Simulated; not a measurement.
**Nudged elastic band run: CH$_{3}$OSSi, charge +1**

Input:

```yaml
crystal:
  periodic: [false, false, false]
  atoms:
    - { symbol: Si, position_ang: [-1.427878, 0.146428, 0.870751] }
    - { symbol: C, position_ang: [0.29705, 0.857228, 0.224249] }
    - { symbol: O, position_ang: [1.062632, 0.074376, -0.393382] }
    - { symbol: S, position_ang: [0.335758, -1.427328, -0.798466] }
    - { symbol: H, position_ang: [-2.060764, 0.652072, -0.398057] }
    - { symbol: H, position_ang: [0.753284, 1.833443, 0.400645] }
    - { symbol: H, position_ang: [1.039916, -2.136209, 0.09426] }
total_charge: 1
basis:
  gaussian: { orbitals: def2-SVPD }
hamiltonian:
  xc: hf
neb:
  order_check: false
  images: 7
  f_tol: 0.03
  max_iterations: 60
  initial_path: idpp
  final_atoms:
    - { symbol: Si, position_ang: [-1.72609691, 1.18474001, 1.08452182] }
    - { symbol: C, position_ang: [-0.03322945, 0.55986642, 0.27490316] }
    - { symbol: O, position_ang: [0.31444311, -0.63141664, 0.37208391] }
    - { symbol: S, position_ang: [1.84807314, -1.21330008, -0.21587035] }
    - { symbol: H, position_ang: [-2.34142188, 0.98722914, -0.27844633] }
    - { symbol: H, position_ang: [0.66703843, 1.23616218, -0.2305255] }
    - { symbol: H, position_ang: [1.27119156, -2.12327104, -1.00666671] }
```

Launched with:

```bash
$ dft run input.yaml --threads 2 --pin off --max-ram 3072MiB --backend cpu --events-out ev --progress --plain --runs-dir out
```

Output, in part (warnings, iteration lines, the closing report on the highest movable image, with atoms numbered from 0):

```
NEB end point (image 0): max|allowed force component| = 4.268e-3 eV/Å (the criterion of neb.relax_end_points is 1.000e-2)
NEB end point (image 8): max|allowed force component| = 1.277e-2 eV/Å (the criterion of neb.relax_end_points is 1.000e-2)
NEB iter   1: max|band force component| = 3.256e0 eV/Å  barrier→ = 1.3022 eV  barrier← = 1.2096 eV  Δτ_max = 0.1986 Å  (926 SCF iters)
NEB iter   2: max|band force component| = 2.878e0 eV/Å  barrier→ = 1.1477 eV  barrier← = 1.0551 eV  Δτ_max = 0.1361 Å  (302 SCF iters)
NEB iter   3: max|band force component| = 7.948e-1 eV/Å  barrier→ = 0.9737 eV  barrier← = 0.8811 eV  Δτ_max = 0.0827 Å  (274 SCF iters)
NEB iter   4: max|band force component| = 6.659e-1 eV/Å  barrier→ = 0.9541 eV  barrier← = 0.8615 eV  Δτ_max = 0.1323 Å  (279 SCF iters)
NEB iter   5: max|band force component| = 6.001e-1 eV/Å  barrier→ = 0.9016 eV  barrier← = 0.8091 eV  Δτ_max = 0.1115 Å  (275 SCF iters)
NEB iter   6: max|band force component| = 5.639e-1 eV/Å  barrier→ = 0.9117 eV  barrier← = 0.8191 eV  Δτ_max = 0.0768 Å  (279 SCF iters)
NEB iter   7: max|band force component| = 5.416e-1 eV/Å  barrier→ = 0.9153 eV  barrier← = 0.8227 eV  CI = image 3  Δτ_max = 0.1976 Å  (279 SCF iters)
NEB iter   8: max|band force component| = 6.270e-1 eV/Å  barrier→ = 0.9927 eV  barrier← = 0.9001 eV  CI = image 3  Δτ_max = 0.0998 Å  (280 SCF iters)
NEB iter   9: max|band force component| = 1.793e-1 eV/Å  barrier→ = 0.9786 eV  barrier← = 0.8861 eV  CI = image 3  Δτ_max = 0.1965 Å  (275 SCF iters)
NEB iter  10: max|band force component| = 9.747e-1 eV/Å  barrier→ = 0.9775 eV  barrier← = 0.8849 eV  CI = image 3  Δτ_max = 0.1005 Å  (266 SCF iters)
NEB iter  11: max|band force component| = 1.340e0 eV/Å  barrier→ = 0.9684 eV  barrier← = 0.8759 eV  CI = image 3  Δτ_max = 0.0499 Å  (274 SCF iters)
NEB iter  12: max|band force component| = 2.656e-1 eV/Å  barrier→ = 0.9586 eV  barrier← = 0.8660 eV  CI = image 3  Δτ_max = 0.0998 Å  (278 SCF iters)
NEB iter  13: max|band force component| = 2.933e-1 eV/Å  barrier→ = 0.9577 eV  barrier← = 0.8652 eV  CI = image 3  Δτ_max = 0.0501 Å  (271 SCF iters)
NEB iter  14: max|band force component| = 9.700e-2 eV/Å  barrier→ = 0.9573 eV  barrier← = 0.8647 eV  CI = image 3  Δτ_max = 0.0407 Å  (274 SCF iters)
NEB iter  15: max|band force component| = 9.428e-2 eV/Å  barrier→ = 0.9572 eV  barrier← = 0.8646 eV  CI = image 3  Δτ_max = 0.0114 Å  (268 SCF iters)
NEB iter  16: max|band force component| = 9.534e-2 eV/Å  barrier→ = 0.9571 eV  barrier← = 0.8645 eV  CI = image 3  Δτ_max = 0.0113 Å  (266 SCF iters)
NEB iter  17: max|band force component| = 8.501e-2 eV/Å  barrier→ = 0.9570 eV  barrier← = 0.8644 eV  CI = image 3  Δτ_max = 0.0403 Å  (248 SCF iters)
NEB iter  18: max|band force component| = 2.471e-1 eV/Å  barrier→ = 0.9569 eV  barrier← = 0.8643 eV  CI = image 3  Δτ_max = 0.0202 Å  (250 SCF iters)
NEB iter  19: max|band force component| = 1.111e-1 eV/Å  barrier→ = 0.9568 eV  barrier← = 0.8642 eV  CI = image 3  Δτ_max = 0.0176 Å  (233 SCF iters)
NEB iter  20: max|band force component| = 9.525e-2 eV/Å  barrier→ = 0.9567 eV  barrier← = 0.8641 eV  CI = image 3  Δτ_max = 0.0200 Å  (257 SCF iters)
NEB iter  21: max|band force component| = 1.057e-1 eV/Å  barrier→ = 0.9566 eV  barrier← = 0.8640 eV  CI = image 3  Δτ_max = 0.0170 Å  (257 SCF iters)
NEB iter  22: max|band force component| = 1.067e-1 eV/Å  barrier→ = 0.9565 eV  barrier← = 0.8639 eV  CI = image 3  Δτ_max = 0.0031 Å  (248 SCF iters)
NEB iter  23: max|band force component| = 1.098e-1 eV/Å  barrier→ = 0.9565 eV  barrier← = 0.8639 eV  CI = image 3  Δτ_max = 0.0077 Å  (197 SCF iters)
NEB iter  24: max|band force component| = 9.369e-2 eV/Å  barrier→ = 0.9564 eV  barrier← = 0.8639 eV  CI = image 3  Δτ_max = 0.0059 Å  (232 SCF iters)
NEB iter  25: max|band force component| = 1.084e-1 eV/Å  barrier→ = 0.9564 eV  barrier← = 0.8638 eV  CI = image 3  Δτ_max = 0.0028 Å  (221 SCF iters)
NEB iter  26: max|band force component| = 1.153e-1 eV/Å  barrier→ = 0.9564 eV  barrier← = 0.8638 eV  CI = image 3  Δτ_max = 0.0172 Å  (201 SCF iters)
NEB iter  27: max|band force component| = 7.769e-2 eV/Å  barrier→ = 0.9563 eV  barrier← = 0.8638 eV  CI = image 3  Δτ_max = 0.0202 Å  (228 SCF iters)
NEB iter  28: max|band force component| = 3.379e-1 eV/Å  barrier→ = 0.9563 eV  barrier← = 0.8637 eV  CI = image 3  Δτ_max = 0.0101 Å  (263 SCF iters)
NEB iter  29: max|band force component| = 9.282e-2 eV/Å  barrier→ = 0.9563 eV  barrier← = 0.8637 eV  CI = image 3  Δτ_max = 0.0202 Å  (254 SCF iters)
NEB iter  30: max|band force component| = 9.013e-2 eV/Å  barrier→ = 0.9563 eV  barrier← = 0.8637 eV  CI = image 3  Δτ_max = 0.0201 Å  (260 SCF iters)
NEB iter  31: max|band force component| = 9.241e-2 eV/Å  barrier→ = 0.9563 eV  barrier← = 0.8637 eV  CI = image 3  Δτ_max = 0.0101 Å  (243 SCF iters)
NEB iter  32: max|band force component| = 8.973e-2 eV/Å  barrier→ = 0.9563 eV  barrier← = 0.8637 eV  CI = image 3  Δτ_max = 0.0202 Å  (228 SCF iters)
NEB iter  33: max|band force component| = 4.897e-2 eV/Å  barrier→ = 0.9563 eV  barrier← = 0.8637 eV  CI = image 3  Δτ_max = 0.0403 Å  (236 SCF iters)
NEB iter  34: max|band force component| = 3.830e-2 eV/Å  barrier→ = 0.9563 eV  barrier← = 0.8637 eV  CI = image 3  Δτ_max = 0.0404 Å  (205 SCF iters)
NEB iter  35: max|band force component| = 4.525e-2 eV/Å  barrier→ = 0.9562 eV  barrier← = 0.8637 eV  CI = image 3  Δτ_max = 0.0202 Å  (223 SCF iters)
NEB iter  36: max|band force component| = 7.067e-2 eV/Å  barrier→ = 0.9562 eV  barrier← = 0.8637 eV  CI = image 3  Δτ_max = 0.0101 Å  (221 SCF iters)
NEB iter  37: max|band force component| = 3.965e-2 eV/Å  barrier→ = 0.9562 eV  barrier← = 0.8637 eV  CI = image 3  Δτ_max = 0.0084 Å  (224 SCF iters)
NEB iter  38: max|band force component| = 4.469e-2 eV/Å  barrier→ = 0.9562 eV  barrier← = 0.8637 eV  CI = image 3  Δτ_max = 0.0125 Å  (201 SCF iters)
NEB iter  39: max|band force component| = 5.081e-2 eV/Å  barrier→ = 0.9562 eV  barrier← = 0.8636 eV  CI = image 3  Δτ_max = 0.0404 Å  (205 SCF iters)
NEB iter  40: max|band force component| = 4.633e-2 eV/Å  barrier→ = 0.9562 eV  barrier← = 0.8636 eV  CI = image 3  Δτ_max = 0.0401 Å  (228 SCF iters)
NEB iter  41: max|band force component| = 5.276e-2 eV/Å  barrier→ = 0.9562 eV  barrier← = 0.8636 eV  CI = image 3  Δτ_max = 0.0404 Å  (242 SCF iters)
NEB iter  42: max|band force component| = 2.983e-2 eV/Å  barrier→ = 0.9562 eV  barrier← = 0.8636 eV  CI = image 3  Δτ_max = 0.0000 Å  (959 SCF iters)
Total energy: -21775.20671863 eV, -800.2240871446 hartree
Atom 0 at    -1.459548     0.530433     1.416336 Å, force    -0.000165    -0.000078     0.000150 eV/Å
Atom 1 at     0.123026     0.794076     0.283463 Å, force     0.001238    -0.000412     0.000508 eV/Å
Atom 2 at     0.923460    -0.094788    -0.068604 Å, force    -0.001724     0.000348    -0.001726 eV/Å
Atom 3 at     1.405393    -1.284805    -1.202116 Å, force     0.000595     0.000137     0.000952 eV/Å
Atom 4 at    -2.247946     0.546812     0.126560 Å, force     0.000031     0.000056     0.000040 eV/Å
Atom 5 at     0.422722     1.811401    -0.005641 Å, force     0.000041    -0.000034     0.000080 eV/Å
Atom 6 at     0.832891    -2.303120    -0.549998 Å, force    -0.000017    -0.000016    -0.000004 eV/Å
Dipole moment:    -0.334753     0.176221     0.094002 e Å
```

It converged. Beside the main top the profile has a ripple of under 15 meV (maxima at images 3, 7), which may be a very shallow well or noise. A vibrational analysis at the climbing image gives one clearly imaginary mode, 388i cm⁻¹: a first-order saddle point. Limits of this set-up: the dipole of an ion depends on the origin.

Final band (atoms are numbered from 1 in the order of the input):

| image | path coordinate (Å) | energy (kJ/mol) | dihedral H6–C2–O3–S4 (°) |
| --- | --- | --- | --- |
| 0 | 0.00 | 0.0 | -175 |
| 1 | 0.66 | 19.6 | -169 |
| 2 | 1.33 | 49.8 | -158 |
| 3 | 1.99 | 92.3 | -95 |
| 4 | 2.79 | 27.6 | -14 |
| 5 | 3.59 | 10.7 | 0 |
| 6 | 4.38 | 9.5 | -4 |
| 7 | 5.19 | 10.7 | -1 |
| 8 | 5.99 | 8.9 | 2 |

The run took 5.8 min on 2 threads of Arm Neoverse V2, with other jobs on the host, peak memory 0.3 GiB.
